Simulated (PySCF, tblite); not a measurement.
Isomers of C5H9NSSi. Computed values, GFN2-xTB/tblite, gas phase, harmonic and unscaled. Against measured fundamentals such values can be off by several per cent, at times by over 20. Modes of hydrogen on silicon can be 10 to 20 % off. One conformer each.

Electronic energies: PBE0/pcSseg-1 single points on the GFN2-xTB geometries (PySCF, gas phase).

```tsv
SMILES	electronic energy, lowest = 0 (kcal/mol)
CSc1ccn([SiH3])c1	7.4
CNc1ccsc1[SiH3]	16.8
C[SiH2]/C=C(\C#N)SC	27.7
CN[SiH2]c1cccs1	0.0
```

Q: How do GFN2-xTB zero-point energies change the relative energies?

A: 
```
             SMILES  ZPE (kcal/mol)  of it from modes above 1550 cm⁻¹  electronic (kcal/mol)  with ZPE, lowest = 0 (kcal/mol)  lowest mode (cm⁻¹)  rings
    CN[SiH2]c1cccs1            78.5                              37.4                    0.0                              0.0                  31      1
  CSc1ccn([SiH3])c1            76.8                              38.7                    7.4                              5.7                  12      1
    CNc1ccsc1[SiH3]            76.9                              38.5                   16.8                             15.1                  55      1
C[SiH2]/C=C(\C#N)SC            75.9                              42.5                   27.7                             25.1                  16      0
```

The zero-point energies span 2.6 kcal/mol, from `C[SiH2]/C=C(\C#N)SC` to `CN[SiH2]c1cccs1`. The order is unchanged.

Q: And how do the electronic energies of GFN2-xTB itself compare?

A: `CN[SiH2]c1cccs1` 17.0; `CSc1ccn([SiH3])c1` 0.0; `CNc1ccsc1[SiH3]` 25.0; `C[SiH2]/C=C(\C#N)SC` 63.2 kcal/mol, lowest = 0. Against the energies above, taken from the same isomer `CN[SiH2]c1cccs1`, the largest difference is 24.4 kcal/mol.

Wall times with 17 atoms in the input: PBE0/pcSseg-1 NMR shielding in PySCF (4 runs), 40 to 70 s each. They ran on one thread of Arm Neoverse N1 or Arm Neoverse V1. The times give a sense of scale. The hosts were shared with other jobs, which can slow a run.
